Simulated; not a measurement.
`OC[BH][AlH2]` + `[SiH3][SiH2][SiH3]` → `[AlH2][SiH2][SiH2][SiH3]` + `BCO`  (formal exchange of groups at the Al–B bond)

Computed with an electronic-structure code on PBE0-D4/def2-TZVP structures; ΔE is electronic, products minus reactants. CCSD(T)/CBS adds triple-zeta CCSD(T) − MP2 to the extrapolated MP2 energy (def2 sets, frozen cores). Functionals use def2-TZVPP. Each species was taken in one conformer, which may not be the lowest. Close contacts that the SMILES don't draw, and that count in the energies: H···Al 2.01 Å in `[AlH2][SiH2][SiH2][SiH3]`; O···B 1.68 Å in `BCO`.

```tsv
level	ΔE (kJ/mol)
revPBE-D4	-67.3
PBE0-D4	-65.9
r2SCAN0-D4	-62.3
B2PLYP	-46.0
PBE	-64.7
PBE0	-60.0
LC-ωPBE	-58.2
CCSD(T)/def2-SVP	-56.7
```

What does CCSD(T)/CBS give? (An estimate is asked.)

The program gave: -56.0 kJ/mol. The listed levels differ from it by -11.3, -9.9, -6.3, 10.0, -8.7, -4.0, -2.2, -0.7 kJ/mol.

Largest T1 diagnostic among the species: 0.014.

The D4 term adds −11.3 kJ/mol with B3LYP and −5.9 kJ/mol with PBE0; it sums over pairs of atoms, weighted by their polarisabilities, and B3LYP, whose exchange is more repulsive, gets the larger term. From r2SCAN to r2SCAN0 (25 % exact exchange), in def2-TZVPP and without D4, ΔE moves by +3.5 kJ/mol. Leaving LDA and LC-ωPBE aside and taking each functional with its dispersion term where it has one, the values, not all of them listed here, spread over 30.3 kJ/mol, from PBE-D4 to BHLYP-D4. LDA lies −24.9 kJ/mol from PBE without D4.

B3LYP here is the variant with VWN-RPA as its local correlation; programs differ in this.

CCSD(T)/CBS has its own doubt, a few kJ/mol and more with outer-core shells, so smaller differences from it don't rank the levels.

Wall-clock times of runs on species here (8 to 13 atoms): revPBE-D4/def2-TZVPP single point (4 runs), 0.9 to 3.3 s each; LC-wPBE/def2-TZVPP single point (4 runs), 1.1 to 4.2 s each; r2SCAN0-D4/def2-TZVPP single point (4 runs), 1.9 to 9.5 s each; PBE0-D4/def2-TZVP vibrational analysis (4 runs), 49 s to 4 min each. They ran on 2 to 4 threads of various Arm Neoverse and Intel Xeon processors. The hosts were shared, so the times are rough. The program was a development build.
